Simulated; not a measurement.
**Abstraction of Cl: C2H5ClMg + SiHCl2 → C2H5Mg + SiHCl3**

Species: C2H5ClMg `C[CH2][Mg][Cl]`, singlet; SiHCl2 `Cl[SiH]Cl`, doublet; C2H5Mg `C[CH2][Mg]`, doublet; SiHCl3 `Cl[SiH](Cl)Cl`, singlet. A radical takes Cl: the energy is the difference in strength between the Mg–Cl bond broken and the Si–Cl bond made.

Shapes, held fixed at every level: PBE0-D4/def2-TZVP. Programs: an electronic-structure code. The zero-point and thermal change to 298 K, harmonic and unscaled (PBE0-D4/def2-TZVP), is +1.1 kJ/mol.

```json
{"level": "SPW92/def2-TZVPP", "kind": "LDA", "ΔH(298 K) (kJ/mol)": "-4.6", "less CCSD(T)/def2-TZVPP": "-14.2", "core time (sum over the molecules)": "12 s"}
{"level": "B3LYP-D4/def2-TZVPP", "kind": "global hybrid", "ΔH(298 K) (kJ/mol)": "+10.3", "less CCSD(T)/def2-TZVPP": "+0.7", "core time (sum over the molecules)": "42 s"}
{"level": "r2SCAN0-D4/def2-TZVPP", "kind": "global hybrid", "ΔH(298 K) (kJ/mol)": "+14.9", "less CCSD(T)/def2-TZVPP": "+5.3", "core time (sum over the molecules)": "52 s"}
{"level": "wB97M-V/def2-TZVPP", "kind": "range-separated hybrid", "ΔH(298 K) (kJ/mol)": "+10.6", "less CCSD(T)/def2-TZVPP": "+1.0", "core time (sum over the molecules)": "1.7 min"}
{"level": "CCSD(T)/def2-SVP", "kind": "coupled cluster or CI", "ΔH(298 K) (kJ/mol)": "+26.4", "less CCSD(T)/def2-TZVPP": "+16.8", "core time (sum over the molecules)": "29 s"}
{"level": "CCSD/def2-TZVPP", "kind": "coupled cluster or CI", "ΔH(298 K) (kJ/mol)": "+13.0", "less CCSD(T)/def2-TZVPP": "+3.4", "core time (sum over the molecules)": "–"}
{"level": "CCSD(T)/def2-TZVPP", "kind": "coupled cluster or CI", "ΔH(298 K) (kJ/mol)": "+9.6", "less CCSD(T)/def2-TZVPP": "0.0", "core time (sum over the molecules)": "7.8 min"}
```

The highest level, CCSD(T)/def2-TZVPP, gives ΔH(298 K) = +9.6 kJ/mol; the levels span -4.6 to +26.4. They disagree on the sign: 6 of 7 are positive. The column of differences is taken from that level and isn't an error. No measured value is set beside it here. Open shells run unrestricted. Outer-core shells of Mg are correlated, in sets that cover them unevenly. Core time is wall time times threads, on shared x86 and Arm servers, and rough.

Cost: 28 timed runs behind this (inputs of 4 to 9 atoms) needed 0.6 to 68 s of wall time each (median 5.1 s), on 2 to 4 threads of Arm Neoverse V2 (where recorded). Of these: CCSD(T)/def2-SVP single point (4 runs), 0.65 to 4.7 s each; B3LYP-D4/def2-TZVPP single point (4 runs), 2.1 to 5.5 s each; r2SCAN0-D4/def2-TZVPP single point (4 runs), 2.6 to 8.5 s each; wB97M-V/def2-TZVPP single point (4 runs), 5.5 to 15 s each; CCSD(T)/def2-TZVPP single point (4 runs), 17 to 63 s each; PBE0-D4/def2-TZVP vibrational analysis (4 runs), 30 to 68 s each. Each time covers all that its run computed. Some hosts were shared with other jobs. The program was a development build.
